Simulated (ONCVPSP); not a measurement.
**Pseudopotential generation for thulium (Tm): ONCV, LDA (Perdew-Zunger), fully relativistic.**

* Element: Tm (Z = 69)
* Generator: ONCVPSP 4.0.1
* Type: optimised norm-conserving Vanderbilt (ONCV)
* Functional: LDA (Perdew-Zunger)
* Relativity: fully relativistic
* Frozen core: [Kr] 4d10 4f12
* Valence charge: 11
* Reference configuration: 5s2 5p6 5d1 6s2
* Partial waves: 5s+6s: rc 1.85 bohr, ncon 3, nbas 8, qcut 6.8 1/bohr, 2 projectors; 5p: rc 2.35 bohr, ncon 5, nbas 8, qcut 5.9 1/bohr, 1 projector; 5d: rc 3.15 bohr, ncon 4, nbas 8, qcut 5.3 1/bohr, 2 projectors, debl 3 Ha
* Local potential: polynomial inside 1.80 bohr (lpopt 5, dvloc0 2 Ha)
* Core correction: Teter function fitted to the true core (icmod 2), fcfact 0.6

Open shells are filled in proportion to 2j + 1.

All-electron outer shells of the reference configuration (LDA (Perdew-Zunger), scalar-relativistic, ld1.x):

```
shell  level (eV)  outermost node (bohr)  outermost maximum (bohr)
   5s      -57.79                   0.59                      1.08
   5p      -30.50                   0.63                      1.24
   4f       -9.76                      –                      0.49
   6s       -4.64                   1.46                      3.09
   5d       -2.14                   0.71                      1.87
```

Calculated quality:

* Cutoffs needed: 16 Ha and 18 Ha (the cutoffs (Ha) at which the residual kinetic energy of the hardest occupied pseudo-wave falls to 1 and 0.1 mHa per electron)
* Ghost test: no bound ghost flagged; no localised positive-energy state flagged
* Configuration tests: 1 of 4 tests not solved or not reliable
* rms error of d²Exc/dni dnj: 9.33 mHa without and 3.22 mHa with the model core

Generation and tests took about 10 s on one core of a shared server CPU.
